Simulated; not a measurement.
The numbers below are computed, except where a source is named.
Ti4+, configuration [Ne] 3s2 3p5 4s1 (not the ground configuration). Code: a radial shooting solver on a logarithmic mesh with Libxc functionals. Model: scalar-relativistic Kohn-Sham, exchange-only PBE, spin-polarised, spherical densities, finite nucleus; open shells are filled with parallel spins first; Fermi nuclear charge, rms radius 3.5921 fm.

Local quantities along the radius. ELF = 1/(1 + alpha^2) is the electron localisation function; alpha = (tau - tau_W)/tau_unif compares the Pauli kinetic energy density with that of the uniform gas (summed over spins). tau is taken from the large components.

r (bohr)    ELF    alpha
0.00561   1.000  0.01623
0.007247  1.000  0.01776
0.009362  1.000  0.02007
0.01209   0.999  0.02360
0.01562   0.999  0.02918
0.02018   0.999  0.03848
0.02607   0.997  0.05507
0.03367   0.992  0.08733
0.04349   0.976   0.1567
0.05618   0.907   0.3204
0.07258   0.664   0.7115
0.09375   0.339    1.395
0.1211    0.274    1.626
0.1577    0.499    1.002
0.2037    0.763   0.5571
0.2631    0.851   0.4192
0.3399    0.769   0.5476
0.4391    0.288    1.574
0.5672    0.133    2.551
0.7326    0.619   0.7853
0.9464    0.862   0.4001
1.222     0.740   0.5929
1.579     0.255    1.710
2.04      0.253    1.721
2.635     0.863   0.3991
3.404     0.992  0.08992
4.397     0.999  0.02743
5.68      1.000  0.01217

On this mesh the ELF has minima near r = 0.11, 0.57, 1.8 bohr, which separate the shells, and maxima near 0.26 (0.85), 0.95 (0.86).

The calculation behind this needed 0.12 s (wall time) on one thread (processor not recorded).
